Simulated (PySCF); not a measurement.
Species: Zr(C5H4B(OH)2)Cl3, C5H6BCl3O2Zr (singlet state).
Geometry (PBE0-D3(BJ)/def2-SVP, Å), atoms numbered from 1 in this order:
```xyz
18
C5H6BCl3O2Zr angstrom
Zr    -0.0142    0.8714   -1.4632
C      0.0036   -0.3251    0.6945
B      0.2045   -1.8726    0.5748
O      1.4642   -2.3091    0.3034
O     -0.8918   -2.6559    0.7487
C     -1.2425    0.3672    0.6401
C     -0.9938    1.7550    0.6722
C      0.4122    1.9428    0.7515
C      1.0211    0.6677    0.7755
H      1.5748   -3.2591    0.2082
H     -0.7659   -3.5949    0.5855
H     -2.2165   -0.1141    0.5515
H     -1.7400    2.5466    0.6196
H      0.9268    2.9039    0.7734
H      2.0908    0.4668    0.8130
Cl     2.2028    0.8860   -2.2585
Cl    -1.0479    2.7433   -2.4530
Cl    -1.0447   -1.0028   -2.4595
```

Computed with PySCF, PBE0-D3(BJ)/def2-SVP geometry optimisation, gas phase, def2 core potentials past Kr.

(1) Which atoms are bound to Zr1, and at what distances?

(2) List the angles at Zr1, the widest 15.

(3) Describe the arrangement about Zr1 in numbers.

(4) What are the other bond lengths?

(5) Give some angles away from the centre.

(6) What are the rotational constants (commonest isotopes, rigid rotor)?

Answers

(1) 8 atoms: Cl16 2.355 Å, Cl17 2.356 Å, Cl18 2.359 Å, C2 2.467 Å, C9 2.475 Å, C6 2.487 Å, C8 2.497 Å, C7 2.510 Å. The nearest atom not counted as bound is H15, at 3.13 Å.

(2) 
| angle | degrees | distance of the outer atoms (Å) |
| --- | --- | --- |
| C8–Zr1–Cl18 | 142.2 | 4.59 |
| C2–Zr1–Cl17 | 139.1 | 4.52 |
| C6–Zr1–Cl16 | 138.7 | 4.53 |
| C7–Zr1–Cl16 | 130.7 | 4.42 |
| C9–Zr1–Cl17 | 129.0 | 4.36 |
| C9–Zr1–Cl18 | 120.0 | 4.19 |
| C7–Zr1–Cl18 | 117.9 | 4.17 |
| C6–Zr1–Cl17 | 107.4 | 3.91 |
| C2–Zr1–Cl16 | 106.9 | 3.88 |
| Cl16–Zr1–Cl18 | 105.9 | 3.76 |
| Cl16–Zr1–Cl17 | 105.4 | 3.75 |
| Cl17–Zr1–Cl18 | 105.2 | 3.75 |
| C8–Zr1–Cl16 | 97.8 | 3.66 |
| C8–Zr1–Cl17 | 96.1 | 3.61 |
| C2–Zr1–Cl18 | 89.3 | 3.39 |

(3) Angles from 32.8° to 142.2°. Some of the bound atoms are bonded to each other. The Zr–C distances aren't all alike: 2.467 to 2.510 Å.

(4) C2–B3 1.565 Å; C2–C6, C2–C9 1.425 Å; B3–O4, B3–O5 1.359 Å; C6–C7, C8–C9 1.412 Å; C7–C8 1.421 Å. (A selection.)

(5) Zr1–C2–B3 114.4°, Zr1–C2–C6 74.0°, B3–C2–C6 126.1°, B3–C2–C9 127.0°, C6–C2–C9 106.7°, C2–B3–O4 116.8°, O4–B3–O5 126.0°, Zr1–C6–C2 72.5°, Zr1–C6–C7 74.5°, C2–C6–C7 108.8°.

(6) A = 698.5, B = 419.0, C = 409.0 MHz: a near-prolate asymmetric top.

Point group: C1 (no symmetry element, even within 0.4 Å). Charge 0, singlet. Whether it is a minimum is left open (no frequencies).

Time: 22 min wall; peak memory 1.4 GiB. Hardware: an Arm Neoverse V1 with one thread, no GPU (shared host). This is the geometry optimisation.
